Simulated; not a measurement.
CHCl2GeN, SMILES `N#[C][GeH]([Cl])[Cl]` at its PBE0-D4/def2-TZVP geometry, where that method's forces vanish. Charge 0, multiplicity 1.

```xyz
6

N    -0.0227    0.5806    2.4710
C     0.0182    0.3344    1.3475
Ge    0.1249   -0.0536   -0.5251
Cl   -1.6082    0.7700   -1.4305
Cl    0.0993   -2.1656   -0.7251
H     1.3885    0.5342   -1.1378
```

What forces (eV/Å) does ωB97M-V/def2-TZVPP give on these atoms? (Estimate.)

The program gave:
```
N1   0.009 -0.051 -0.235
C2  -0.014  0.061  0.289
Ge3  0.141  0.054 -0.115
Cl4 -0.006 -0.008  0.000
Cl5 -0.010 -0.001 -0.001
H6  -0.120 -0.055  0.062
```

Wall times of runs on this molecule (6 atoms): PBE0-D4/def2-TZVPP single point, 1.1 s; PBE0-D4/def2-TZVP vibrational analysis, 34 s. They ran on 4 threads of AMD EPYC 9R45. The hosts were shared, and the program was a development build.
